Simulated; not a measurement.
Th3+, configuration [Xe] 4f14 5d10 5f1 6s1.5 6p6 7p0.5 (fractional occupations, a model configuration). All-electron calculation, scalar-relativistic Kohn-Sham, SCAN, spin-polarised, spherical densities, finite nucleus; open shells are filled with parallel spins first (spin-orbit coupling, left out, can overturn this in heavy ions); meta-GGA in the generalised Kohn-Sham scheme; Fermi nuclear charge, rms radius 5.7848 fm. Program: a radial shooting solver on a logarithmic mesh with Libxc functionals. Some entries of the table are withheld. Estimate them.

orbital,occ.,eigenvalue (eV),<r> (bohr),<1/r> (bohr^-1)
1s up,1,-110053.8,0.01410,117.9
1s down,1,-110053.8,0.01410,117.9
2s up,1,-20461.79,0.05920,27.81
2s down,1,-20461.76,0.05920,27.81
2p up,3,-17133.34,0.05486,23.49
2p down,3,-17133.30,0.05486,23.49
3s up,1,-5160.218,0.1526,10.27
3s down,1,-5160.124,0.1526,10.27
3p up,3,-4226.609,0.1564,9.050
3p down,3,-4226.502,0.1564,9.050
3d up,5,-3384.559,0.1423,8.409
3d down,5,-3384.457,0.1423,8.409
4s up,1,-1321.579,0.3316,4.468
4s down,1,-1321.490,0.3316,4.467
4p up,3,-1015.075,0.3560,3.957
4p down,3,-1014.991,0.3560,3.957
4d up,5,-695.0919,0.3705,3.572
4d down,5,-694.9767,0.3705,3.572
4f up,7,-353.7699,0.3703,3.220
4f down,7,-353.5913,0.3703,3.220
5s up,1,-308.3203,0.6988,1.986
5s down,1,-308.2866,0.6990,1.985
5p up,3,-215.2759,0.7856,1.720
5p down,3,-215.1601,0.7853,1.721
5d up,5,-114.0490,0.9318,(1)
5d down,5,-113.5358,0.9299,(2)
6s up,1,(3),1.537,0.8519
6s down,0.5,(4),1.545,0.8492
6p up,3,-46.4081,1.837,0.7006
6p down,3,-45.4212,1.850,0.6952
5f up,1,-25.7331,1.524,0.8626
7p up,0.5,-16.7028,4.149,0.3018

Answer. 
(1) 5d up <1/r> (bohr^-1): 1.416
(2) 5d down <1/r> (bohr^-1): 1.419
(3) 6s up eigenvalue (eV): -69.4195
(4) 6s down eigenvalue (eV): -68.3380

The calculation behind this took 0.35 s of wall time on one thread of Arm Neoverse V2. The host was shared, so the time is rough.
